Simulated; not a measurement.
The numbers below are computed, except where a source is named.
Q: The mean radii <r> (bohr) of the occupied orbitals of an atom or ion are listed with their occupations. Code: a radial shooting solver on a logarithmic mesh with Libxc functionals. Model: non-relativistic Kohn-Sham, LB94 model potential, spin-polarised, spherical densities, point nucleus.

orbital  occ.      <r>
1s up       1  0.01800
1s down     1  0.01800
2s up       1  0.07547
2s down     1  0.07547
2p up       3  0.06369
2p down     3  0.06370
3s up       1   0.1862
3s down     1   0.1863
3p up       3   0.1767
3p down     3   0.1768
3d up       5   0.1534
3d down     5   0.1534
4s up       1   0.3622
4s down     1   0.3616
4p up       3   0.3570
4p down     1   0.3563

Name the element and its charge. Open shells, if any, are filled with parallel spins first.

A: Z = 84, polonium, charge +50: Po50+ in [Ar] 3d10 4s2 4p4. The 1s radius gives Z: for a bare nucleus <r> = 1.5/Z, 0.01786 bohr for Z = 84, and screening makes it slightly larger (0.01800 here). The occupations add up to 34, and the charge is Z minus that.

Cost: the calculation behind this needed 0.09 s (wall time) on one thread (processor not recorded).
